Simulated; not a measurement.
Input (HF/def2-TZVP):

Input:
```yaml
crystal:
  periodic: [false, false, false]
  atoms:
    - {symbol: N, position_ang: [0.67821943, 0.21322225, 0.19325834]}
    - {symbol: C, position_ang: [-0.46105180, -0.14494793, -0.13137652]}
    - {symbol: H, position_ang: [-0.64365366, -1.11460559, -0.61374944]}
    - {symbol: H, position_ang: [-1.33757157, 0.49173741, 0.04920014]}
basis:
  gaussian:
    orbitals: def2-TZVP
hamiltonian:
  xc: {name: HF}
magnetization: {spin_polarized: true, initial_magnetization: 1}
relax: {f_tol: 0.003, max_steps: 100}
```

Output:

```
Functional definition: HF
integrals: 0.01 GiB planned
503 factors; their error is unknown
mean field: 0.11 GiB planned
mean field evaluation 1: about -2541.2394 eV, gradient 1.7e1 eV
mean field evaluation 2: about -2542.6851 eV, gradient 1.0e1 eV
mean field evaluation 4: about -2543.2650 eV, gradient 1.2e0 eV
mean field evaluation 8: about -2543.3557 eV, gradient 3.4e-1 eV
mean field evaluation 16: about -2543.4149 eV, gradient 2.5e-2 eV
mean field -2543.41494086 eV, -93.4687750881 hartree, gradient 1.4e-5 eV, S^2 0.931909; 0 other end points of the search recorded, 0 dependent functions left out
the calculation of the forces begins
reference -2543.41494086 eV, -93.4687750881 hartree; 8, 7 occupied and 66, 67 virtual orbitals, 503 factors
relax step   1: F+E_penalty+E_count = -2543.41494086 eV  Δ(F+E_penalty+E_count) = +0.000e0 eV  max|allowed force component| = 1.188e0 eV/Å  Δτ_max = 0.0000 Å  (53 SCF iters, accepted)
these checks for a lower state are left out or cut short: starts, cluster_reference, orbital_swaps, neighbouring_geometries, increment
integrals: 0.01 GiB planned
503 factors; their error is unknown
mean field: 0.11 GiB planned
mean field -2543.42584848 eV, -93.4691759355 hartree, gradient 2.2e-5 eV, S^2 0.944661; 0 other end points of the search recorded, 0 dependent functions left out
the calculation of the forces begins
reference -2543.42584848 eV, -93.4691759355 hartree; 8, 7 occupied and 66, 67 virtual orbitals, 503 factors
relax step   2: F+E_penalty+E_count = -2543.42584848 eV  Δ(F+E_penalty+E_count) = -1.091e-2 eV  max|allowed force component| = 5.085e-1 eV/Å  Δτ_max = 0.0072 Å  (47 SCF iters, accepted)
these checks for a lower state are left out or cut short: starts, cluster_reference, orbital_swaps, neighbouring_geometries, increment
integrals: 0.01 GiB planned
503 factors; their error is unknown
mean field: 0.11 GiB planned
mean field evaluation 32: about -2543.4277 eV, gradient 3.2e-1 eV
mean field -2543.42801880 eV, -93.4692556935 hartree, gradient 2.2e-5 eV, S^2 0.956650; 0 other end points of the search recorded, 0 dependent functions left out
the calculation of the forces begins
reference -2543.42801880 eV, -93.4692556935 hartree; 8, 7 occupied and 66, 67 virtual orbitals, 503 factors
relax step   3: F+E_penalty+E_count = -2543.42801880 eV  Δ(F+E_penalty+E_count) = -2.170e-3 eV  max|allowed force component| = 2.004e-2 eV/Å  Δτ_max = 0.0060 Å  (47 SCF iters, accepted)
these checks for a lower state are left out or cut short: starts, cluster_reference, orbital_swaps, neighbouring_geometries, increment
integrals: 0.01 GiB planned
503 factors; their error is unknown
mean field: 0.11 GiB planned
mean field -2543.42807277 eV, -93.4692576767 hartree, gradient 2.2e-5 eV, S^2 0.956569; 0 other end points of the search recorded, 0 dependent functions left out
the calculation of the forces begins
reference -2543.42807277 eV, -93.4692576767 hartree; 8, 7 occupied and 66, 67 virtual orbitals, 503 factors
relax step   4: F+E_penalty+E_count = -2543.42807277 eV  Δ(F+E_penalty+E_count) = -5.397e-5 eV  max|allowed force component| = 6.738e-3 eV/Å  Δτ_max = 0.0014 Å  (48 SCF iters, accepted)
these checks for a lower state are left out or cut short: starts, cluster_reference, orbital_swaps, neighbouring_geometries, increment
integrals: 0.01 GiB planned
503 factors; their error is unknown
mean field: 0.11 GiB planned
mean field -2543.42807674 eV, -93.4692578228 hartree, gradient 2.2e-5 eV, S^2 0.956506; 0 other end points of the search recorded, 0 dependent functions left out
the calculation of the forces begins
reference -2543.42807674 eV, -93.4692578228 hartree; 8, 7 occupied and 66, 67 virtual orbitals, 503 factors
relax step   5: F+E_penalty+E_count = -2543.42807674 eV  Δ(F+E_penalty+E_count) = -3.976e-6 eV  max|allowed force component| = 8.429e-4 eV/Å  Δτ_max = 0.0005 Å  (47 SCF iters, accepted)
integrals: 0.01 GiB planned
503 factors; their error is unknown
mean field: 0.11 GiB planned
mean field evaluation 64: about -2543.3676 eV, gradient 3.7e-1 eV
mean field -2543.42807674 eV, -93.4692578228 hartree, gradient 2.2e-5 eV, S^2 0.956506; 1 other end points of the search recorded, 0 dependent functions left out
the calculation of the forces begins
reference -2543.42807674 eV, -93.4692578228 hartree; 8, 7 occupied and 66, 67 virtual orbitals, 503 factors
Total energy: -2543.42807674 eV, -93.4692578228 hartree
Atom 0 at     0.676365     0.212639     0.192730 Å, force    -0.000843    -0.000265    -0.000240 eV/Å
Atom 1 at    -0.474129    -0.149059    -0.135103 Å, force     0.000440     0.000138     0.000125 eV/Å
Atom 2 at    -0.637948    -1.108184    -0.609940 Å, force     0.000075     0.000356     0.000178 eV/Å
Atom 3 at    -1.328346     0.490010     0.049646 Å, force     0.000328    -0.000229    -0.000063 eV/Å
Dipole moment:    -0.469075    -0.147470    -0.133663 e Å
```

The determinant is spin-contaminated: <S^2> is 0.96 against 0.75 for a pure state.
